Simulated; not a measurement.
Reaction (ligand exchange at the Si–Br bond): `C=N[SiH](O)Br` + NH₃ → `C=N[SiH](N)O` + HBr

Program: an electronic-structure code. Geometries: PBE0-D4/def2-TZVP. ΔE: electronic, gas phase. CBS: MP2 limit from def2 TZ/QZ plus the TZ coupled-cluster correction, frozen cores. This one scheme is used for every species. Functionals use def2-TZVPP. B3LYP here is the variant with VWN-RPA as its local correlation; programs differ in this. For Br outer-core shells are correlated without core-valence functions, which leaves a few kJ/mol of doubt a bond. Scalar relativity is left out up to krypton. Each species was taken in one conformer, which may not be the lowest.

| level | ΔE (kJ/mol) | difference from CCSD(T)/CBS |
| --- | --- | --- |
| PBE-D4 | 43.2 | 3.7 |
| r2SCAN-D4 | 40.2 | 0.7 |
| PBE0-D4 | 42.0 | 2.5 |
| B3LYP-D4 | 36.8 | -2.7 |
| ωB97X-V | 36.5 | -3.0 |
| ωB97M-V | 36.7 | -2.8 |
| B2PLYP | 36.3 | -3.2 |
| PBE | 42.5 | 3.0 |
| r2SCAN | 40.2 | 0.7 |
| PBE0 | 41.2 | 1.7 |
| B3LYP | 35.4 | -4.1 |
| HF/def2-TZVPP | 34.3 | -5.2 |
| MP2/def2-TZVPP | 39.8 | 0.3 |
| SCS-MP2/def2-TZVPP | 36.7 | -2.8 |
| CCSD/def2-TZVPP | 33.1 | -6.4 |
| CCSD(T)/def2-TZVPP | 34.4 | -5.1 |
| HF/def2-QZVPP | 33.6 | -5.9 |
| MP2/def2-QZVPP | 42.5 | 3.0 |
| SCS-MP2/def2-QZVPP | 39.0 | -0.5 |
| HF/CBS(def2) | 33.5 | -6.0 |
| MP2/CBS(def2) | 44.9 | 5.4 |
| CCSD/CBS(def2) | 38.3 | -1.2 |
| CCSD(T)/CBS | 39.5 | 0 |

Largest T1 diagnostic among the species: 0.012.

CCSD(T)/CBS has its own doubt, a few kJ/mol and more with outer-core shells, so smaller differences from it don't rank the levels.

Wall times of runs on species here (2 to 11 atoms): B97M-V/def2-TZVPP single point (2 runs), 1.2 to 1.4 s each on 2 threads; r2SCAN-D4/def2-TZVPP single point (4 runs), 1.1 to 4.9 s each on 2 to 4 threads; PBE0-D4/def2-TZVP vibrational analysis (2 runs), 3.5 to 7.5 s each on 2 threads; CCSD(T)/def2-TZVPP single point (4 runs), 0.89 s to 3.3 min each on 2 to 4 threads. They ran on various AMD EPYC, Arm Neoverse and Intel Xeon processors. The hosts were shared, so the times are rough. The program was a development build.
